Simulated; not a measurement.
Start from `O[Si](O)(O)[O][GaH2]` and change one atom or group to get `O[Si](O)(O)CF`.

PBE0-D4/def2-TZVP geometries, multiplicity 1. Each molecule was computed in one conformer, which needn't be the lowest. `O[Si](O)(O)[O][GaH2]` holds a close contact that its SMILES doesn't draw: Ga···O 2.20 Å.

Scalar relativity is left out up to krypton.

| property | `O[Si](O)(O)[O][GaH2]` |
| --- | --- |
| LUMO energy (PBE/def2-TZVPP) / eV | -1.09 |
| size of the dipole moment (PBE/def2-TZVPP) / D | 1.94 |
| size of the dipole moment (ωB97M-V/def2-TZVPP) / D | 1.92 |
| HOMO–LUMO gap (PBE0/def2-TZVPP) / eV | 7.73 |
| HOMO energy (B3LYP/def2-TZVPP) / eV | -7.79 |
| HOMO–LUMO gap (PBE/def2-TZVPP) / eV | 5.50 |

Q: Give the same properties after the change, and the shifts. (An estimate is asked.)

A: the program gave:
```csv
property,`O[Si](O)(O)CF`,shift
LUMO energy (PBE/def2-TZVPP) / eV,-0.30,0.79
size of the dipole moment (PBE/def2-TZVPP) / D,0.57,-1.37
size of the dipole moment (ωB97M-V/def2-TZVPP) / D,0.60,-1.32
HOMO–LUMO gap (PBE0/def2-TZVPP) / eV,9.15,1.42
HOMO energy (B3LYP/def2-TZVPP) / eV,-8.34,-0.55
HOMO–LUMO gap (PBE/def2-TZVPP) / eV,6.64,1.14
```

With PBE0 the HOMO falls by 0.55 eV and the LUMO rises by 0.87 eV, so the gap widens by about 1.42 eV. PBE moves the HOMO by -0.35 eV and ωB97M-V by -0.64 eV. Dipoles are sizes alone; their direction can turn.

B3LYP here is the variant with VWN-RPA as its local correlation; programs differ in this.

Positive LUMOs are unbound, so they and the gaps depend on the basis.

Wall-clock times of runs on species here (11 atoms): PBE0-D4/def2-TZVPP single point (2 runs), 3.4 to 14 s each on 2 to 4 threads, plus one NVIDIA H100 GPU for one of the runs; PBE0-D4/def2-TZVP vibrational analysis, 2.8 min on one NVIDIA H100 GPU, with 2 threads. They ran on AMD EPYC 7R13 or Arm Neoverse V1. The hosts and some GPUs were shared, and the program was a development build.
